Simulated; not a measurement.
The same path of ClF2HOSi + H2 (8 atoms, charge 0, multiplicity 1) was run 3 times with different band settings. Lost on the way: Si1–O2, H7–H8. Made: Si1–H7, O2–H8.

Theory: RHF/def2-SVP.

Relaxed end points:

```xyz
8
Properties=species:S:1:pos:R:3
Si -0.399 -0.495 -0.201
O -0.135 -0.167 1.350
H -0.822 -0.056 1.989
F 0.999 -0.510 -0.933
Cl -1.619 0.854 -1.095
F -1.053 -1.927 -0.383
H 1.637 2.950 2.019
H 1.407 2.247 1.912
```

```xyz
8
Properties=species:S:1:pos:R:3
Si -0.351 0.609 -0.378
O 0.681 0.386 2.254
H 1.383 -0.245 2.182
F 0.880 -0.400 -0.445
Cl -1.102 0.711 -2.279
F -1.492 -0.056 0.512
H 0.019 1.935 0.063
H -0.002 -0.044 2.749
```

Common settings: movable images 7; climbing image yes; spring 5.0 eV/Å²; optimiser quadratic models (default); start path through a guess of the saddle point; iteration limit 60; end points relaxed.

| run | force threshold |
| --- | --- |
| 1 | 0.03 eV/Å |
| 2 | 0.2 eV/Å |
| 3 | 0.2 eV/Å |

(1) What does each run give, and how far can it be trusted?

## Answers

(1) Run 1: converged after 31 iterations, highest image 2.844 eV above the first end. Neighbouring images differ by up to 2.4 eV, so the band resolves the path poorly. A vibrational analysis at the climbing image gives one clearly imaginary mode, 1871i cm⁻¹: a first-order saddle point.
Run 2: converged after 26 iterations, highest image 2.844 eV above the first end. The threshold of 0.2 eV/Å is loose, so the images may lie well off the minimum-energy path. Neighbouring images differ by up to 2.4 eV, so the band resolves the path poorly. Another band between the same ends (7 images) ends at a top of the same energy, where a vibrational analysis finds 1 clearly imaginary mode.
Run 3: converged after 26 iterations, highest image 2.844 eV above the first end. The threshold of 0.2 eV/Å is loose, so the images may lie well off the minimum-energy path. Neighbouring images differ by up to 2.4 eV, so the band resolves the path poorly. Another band between the same ends (7 images) ends at a top of the same energy, where a vibrational analysis finds 1 clearly imaginary mode.
The orbitals stay closed-shell, which can raise the energy where a bond breaks towards radicals; this wasn't checked here.

Timing: 6 timed runs behind this took 50 s to 5 min of wall time each (median 2.7 min), on one thread of Intel Xeon Platinum 8488C (Sapphire Rapids). Launch command: `dft run input.yaml --threads 1 --pin off --max-ram 2048MiB --backend cpu --events-out ev --progress --plain --runs-dir out`. The hosts were shared, and the program was a development build.
